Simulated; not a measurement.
`B/C(Br)=C\F` + `CC(N)O` → `BNC(C)O` + `F/C=C/Br`  (ligand exchange at a B–C bond)

Isolated molecules relaxed with PBE0-D4/def2-TZVP; ΔE leaves out vibrations. CBS: MP2 limit from def2 TZ/QZ plus the TZ coupled-cluster correction, frozen cores. Double bonds are as drawn, so ΔE can hold a change between cis and trans. DFT in def2-TZVPP. For Br outer-core shells are correlated without core-valence functions, which leaves a few kJ/mol of doubt a bond. Scalar relativity is left out up to krypton. Each species was taken in one conformer, which may not be the lowest.

`B/C(Br)=C\F`:

Z-matrix (Å, degrees):
```
B
C 1 1.528
H 1 1.193 2 118.5
H 1 1.191 2 120.6 3 -180.0
Br 2 1.901 1 120.7 3 -180.0
C 2 1.339 1 124.6 3 -0.0
F 6 1.320 2 122.0 1 0.0
H 6 1.086 2 125.6 1 -180.0
```

`CC(N)O`:

Cartesian coordinates in Å:
```
C -0.466 0.001 1.201
C 0.057 -0.344 -0.173
N 1.165 0.503 -0.513
O -1.058 -0.247 -1.054
H -1.302 -0.649 1.462
H 0.324 -0.105 1.943
H -0.824 1.034 1.211
H 0.432 -1.377 -0.179
H 0.866 1.469 -0.573
H 1.584 0.244 -1.397
H -0.778 -0.530 -1.929
```

`BNC(C)O`:

Z-matrix (Å, degrees):
```
C
N 1 1.444
O 1 1.409 2 111.0
C 1 1.510 2 112.2 3 119.3
H 1 1.097 2 106.1 3 -120.3
B 2 1.386 1 126.6 3 115.1
H 2 1.011 1 112.9 3 -64.3
H 3 0.962 1 107.8 2 -56.9
H 4 1.090 1 110.1 2 -179.5
H 4 1.090 1 110.3 2 59.9
H 4 1.093 1 110.0 2 -60.4
H 6 1.196 2 119.2 1 -179.7
H 6 1.198 2 118.6 1 0.1
```

`F/C=C/Br`:

Z-matrix (Å, degrees):
```
C
C 1 1.319
F 1 1.333 2 120.7
H 1 1.083 2 125.7 3 -180.0
Br 2 1.870 1 121.2 3 180.0
H 2 1.081 1 123.0 3 -0.0
```

```
          level  ΔE (kJ/mol)
      r2SCAN-D4       -114.4
CCSD/def2-TZVPP       -119.8
```

(1) What does CCSD(T)/CBS give? (Estimate.)

Largest T1 diagnostic among the species: 0.012.

Results:

(1) The program gave: -117.4 kJ/mol. The listed levels differ from it by 3.0, -2.4 kJ/mol.

In def2-TZVPP, CCSD(T) changes the Hartree–Fock value by −4.8 kJ/mol (the triples alone add +0.5 kJ/mol) and MP2 changes it by −3.1 kJ/mol.

CCSD(T)/CBS has its own doubt, a few kJ/mol and more with outer-core shells, so smaller differences from it don't rank the levels.

Wall times of runs on species here (6 to 13 atoms): PBE0-D4/def2-TZVPP single point (4 runs), 2.2 to 3.6 s each; r2SCAN-D4/def2-TZVPP single point (4 runs), 3.7 to 6 s each; PBE0-D4/def2-TZVP relaxation (4 runs), 21 to 26 s each; PBE0-D4/def2-TZVP vibrational analysis (3 runs), 92 s to 2.1 min each; CCSD(T)/def2-TZVPP single point (4 runs), 81 s to 2.5 min each. They ran on 2 to 4 threads of Arm Neoverse V1 or Arm Neoverse V2. The hosts were shared, and the program was a development build.
